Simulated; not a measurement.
Rg, 111 electrons, occupied as [Rn] 5f14 6d10 7s1 (a chosen configuration; the ground configuration is not known). Calculated with a radial shooting solver on a logarithmic mesh with Libxc functionals: scalar-relativistic Kohn-Sham, PBE, spin-polarised, spherical densities, finite nucleus; open shells are filled with parallel spins first (spin-orbit coupling, left out, can overturn this in heavy ions); Fermi nuclear charge, rms radius 6.05 fm (estimated from 0.836 A^(1/3) + 0.57 fm).

Unscreened Slater integrals over Kohn-Sham orbitals (eV). They are taken over the spin-up orbitals.

integral     value
F0(6d,6d)   13.266
F2(6d,6d)   6.8652
F4(6d,6d)   4.5317
F0(6d,7s)   10.803
G2(6d,7s)   3.9138
F0(6d,6p)   15.683
F2(6d,6p)   7.3960
G1(6d,6p)   8.1245
G3(6d,6p)   5.0917
F0(6d,5f)   16.980
F2(6d,5f)   4.7615
F4(6d,5f)   2.3171
G1(6d,5f)   1.5711
G3(6d,5f)   1.4079
G5(6d,5f)   1.1349
F0(7s,7s)   9.5713
F0(7s,6p)   11.799
G1(7s,6p)   1.2571
F0(7s,5f)   12.330
G3(7s,5f)  0.46538
F0(6p,6p)   20.405
F2(6p,6p)   11.166
F0(6p,5f)   23.966
F2(6p,5f)   9.6731
G2(6p,5f)   4.6602
G4(6p,5f)   3.7147
F0(5f,5f)   33.638
F2(5f,5f)   17.150
F4(5f,5f)   11.440
F6(5f,5f)   8.5044

Run time: the run behind this took 0.42 s of wall time on one thread (processor not recorded).
